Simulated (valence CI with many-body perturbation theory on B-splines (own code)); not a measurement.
## Level structure of Lr98+

Level of theory: configuration interaction combined with many-body perturbation theory (CI+MBPT): three valence electrons over a frozen Dirac-Fock core [He], radial functions for each j: 11 s, 11 p, 10 d, 8 f, 5 g, 2 h, with the one-electron correlation potential Σ1 (screened to all orders), the two-electron term Σ2, the three-electron term Σ3, Breit, model QED; selected single and double excitations, second order for the rest, scaled by the run's own slope (own B-spline code, finite nucleus).

The last digits are not significant, and no measured levels were compared; by estimate large intervals hold to a few tenths of a per cent, small ones and those within an open d or f shell to about a per cent.

Levels 1 to 45 of 195, with energies above the lowest level, (2s^2 2p1/2) J=1/2. "Leading %" is the weight of the configuration and term that name the level; weights of strongly mixed levels are sums over their largest components and can fall short, so below about 35 % the name and the second component can differ from the true leading terms, or belong to a minority configuration. In the jj column 3d3/2^4 stands for four electrons in 3d with j = 3/2. Lifetimes count E1, E2, E3, M1 and M2 decay at the calculated energies, and are blank where another channel may lead or the interval is too uncertain; long ones can be off by a factor of two.

| No. | Configuration | Term | J | E (eV) | Leading % | g | Leading jj | Lifetime |
| --- | --- | --- | --- | --- | --- | --- | --- | --- |
| 1 | 2s2.2p | 2P° | 1/2 | 0 | 100 | 0.553 | 2s^2 2p1/2 (100 %) |  |
| 2 | 2s.2p2 | 4P | 1/2 | 492 | 46 | 1.915 | 2s 2p1/2^2 (100 %) | 16.9 ps |
| 3 | 2s2.2p | 2P° | 3/2 | 7246 | 99 | 1.260 | 2s^2 2p3/2 (99 %) | 259 fs |
| 4 | 2s.2p2 | 4P | 3/2 | 7587 | 89 | 1.572 | 2s 2p1/2 2p3/2 (100 %) | 172 fs |
| 5 | 2s.2p2 | 2D | 5/2 | 7627 | 66 | 1.249 | 2s 2p1/2 2p3/2 (100 %) | 13.8 ps |
| 6 | 2s.2p2 | 2D | 3/2 | 7756 | 60 | 0.938 | 2s 2p1/2 2p3/2 (100 %) | 2.30 fs |
| 7 | 2s.2p2 | 2P | 1/2 | 7759 | 67 | 1.275 | 2s 2p1/2 2p3/2 (100 %) | 2.20 fs |
| 8 | 2p3 | 2P° | 3/2 | 8253 | 50 | 1.264 | 2p1/2^2 2p3/2 (99 %) | 3.06 fs |
| 9 | 2s.2p2 | 4P | 5/2 | 14856 | 66 | 1.383 | 2s 2p3/2^2 (100 %) | 9.27 fs |
| 10 | 2s.2p2 | 2S | 1/2 | 15035 | 67 | 1.881 | 2s 2p3/2^2 (100 %) | 2.87 fs |
| 11 | 2s.2p2 | 2P | 3/2 | 15036 | 57 | 1.134 | 2s 2p3/2^2 (100 %) | 1.48 fs |
| 12 | 2p3 | 4S° | 3/2 | 15412 | 56 | 1.402 | 2p1/2 2p3/2^2 (100 %) | 1.50 fs |
| 13 | 2p3 | 2D° | 5/2 | 15428 | 100 | 1.119 | 2p1/2 2p3/2^2 (100 %) | 1.54 fs |
| 14 | 2p3 | 2P° | 1/2 | 15529 | 100 | 0.553 | 2p1/2 2p3/2^2 (100 %) | 1.46 fs |
| 15 | 2p3 | 2P° | 3/2 | 22743 | 50 | 1.256 | 2p3/2^3 (100 %) | 1.00 fs |
| 16 | 2s2.3s | 2S | 1/2 | 24339 | 98 | 1.955 | 2s^2 3s (98 %) | 587 as |
| 17 | 2s2.3p | 2P° | 1/2 | 24489 | 97 | 0.627 | 2s^2 3p1/2 (97 %) | 14.4 fs |
| 18 | 2s.2p.3s | 4P° | 1/2 | 24660 | 86 | 2.341 | 2s 2p1/2 3s (99 %) | 645 as |
| 19 | 2s.2p.3s | 4P° | 3/2 | 24693 | 57 | 1.470 | 2s 2p1/2 3s (100 %) | 593 as |
| 20 | 2s.2p.3s | 2P° | 1/2 | 24756 | 96 | 0.591 | 2s 2p1/2 3s (99 %) | 691 as |
| 21 | 2s.2p.3p | 4D | 1/2 | 24784 | 72 | 0.209 | 2s 2p1/2 3p1/2 (100 %) | 1.02 fs |
| 22 | 2s.2p.3p | 4D | 3/2 | 24815 | 38 | 1.025 | 2s 2p1/2 3p1/2 (100 %) | 402 as |
| 23 | 2s.2p.3p | 4P | 1/2 | 24912 | 44 | 1.841 | 2s 2p1/2 3p1/2 (99 %) | 666 as |
| 24 | 2p2.3s | 4P | 1/2 | 25229 | 44 | 1.958 | 2p1/2^2 3s (98 %) | 713 as |
| 25 | 2p2.3p | 2P° | 1/2 | 25339 | 48 | 0.619 | 2p1/2^2 3p1/2 (98 %) | 264 as |
| 26 | 2s2.3p | 2P° | 3/2 | 26631 | 99 | 1.301 | 2s^2 3p3/2 (99 %) | 9.43 fs |
| 27 | 2s2.3d | 2D | 3/2 | 26714 | 98 | 0.768 | 2s^2 3d3/2 (98 %) | 127 as |
| 28 | 2s.2p.3p | 4P | 3/2 | 26951 | 32 | 1.376 | 2s 2p1/2 3p3/2 (100 %) | 2.02 fs |
| 29 | 2s.2p.3p | 2D | 5/2 | 26987 | 43 | 1.272 | 2s 2p1/2 3p3/2 (100 %) | 10.0 fs |
| 30 | 2s.2p.3p | 2D | 3/2 | 26997 | 42 | 1.206 | 2s 2p1/2 3p3/2 (100 %) | 930 as |
| 31 | 2s.2p.3p | 2P | 1/2 | 27002 | 45 | 1.349 | 2s 2p1/2 3p3/2 (100 %) | 555 as |
| 32 | 2s.2p.3d | 4F° | 3/2 | 27020 | 66 | 0.583 | 2s 2p1/2 3d3/2 (100 %) | 452 as |
| 33 | 2s.2p.3d | 2F° | 5/2 | 27056 | 39 | 0.954 | 2s 2p1/2 3d3/2 (100 %) | 845 as |
| 34 | 2s.2p.3d | 2P° | 3/2 | 27076 | 30 | 1.079 | 2s 2p1/2 3d3/2 (100 %) | 112 as |
| 35 | 2s.2p.3d | 4D° | 1/2 | 27082 | 51 | 0.459 | 2s 2p1/2 3d3/2 (100 %) | 104 as |
| 36 | 2s2.3d | 2D | 5/2 | 27198 | 98 | 1.171 | 2s^2 3d5/2 (98 %) | 160 as |
| 37 | 2p2.3p | 2P° | 3/2 | 27497 | 34 | 1.286 | 2p1/2^2 3p3/2 (91 %) | 667 as |
| 38 | 2s.2p.3d | 4P° | 5/2 | 27509 | 32 | 1.280 | 2s 2p1/2 3d5/2 (100 %) | 160 as |
| 39 | 2s.2p.3d | 2F° | 7/2 | 27544 | 43 | 1.187 | 2s 2p1/2 3d5/2 (100 %) | 161 as |
| 40 | 2s.2p.3d | 2F° | 5/2 | 27560 | 43 | 1.064 | 2s 2p1/2 3d5/2 (100 %) | 159 as |
| 41 | 2p2.3d | 2D | 3/2 | 27566 | 44 | 0.766 | 2p1/2^2 3d3/2 (99 %) | 796 as |
| 42 | 2s.2p.3d | 2P° | 3/2 | 27571 | 36 | 1.157 | 2s 2p1/2 3d5/2 (92 %) | 168 as |
| 43 | 2p2.3d | 2D | 5/2 | 28057 | 38 | 1.171 | 2p1/2^2 3d5/2 (99 %) | 160 as |
| 44 | 2s.2p.3s | 4P° | 5/2 | 31935 | 100 | 1.525 | 2s 2p3/2 3s (100 %) | 907 as |
| 45 | 2s.2p.3s | 2P° | 3/2 | 31984 | 73 | 1.348 | 2s 2p3/2 3s (100 %) | 503 as |

The ionisation energy to 2s2 1S_0 of the next ion comes out as 42271 eV (NIST: 42300 ± 500 eV (theoretical)). All 195 levels together are meant to be complete up to 38074 eV.

Timing: the run behind this needed 91 s (wall time) on one thread of Arm Neoverse V1. The host was shared with other jobs, which can slow a run.
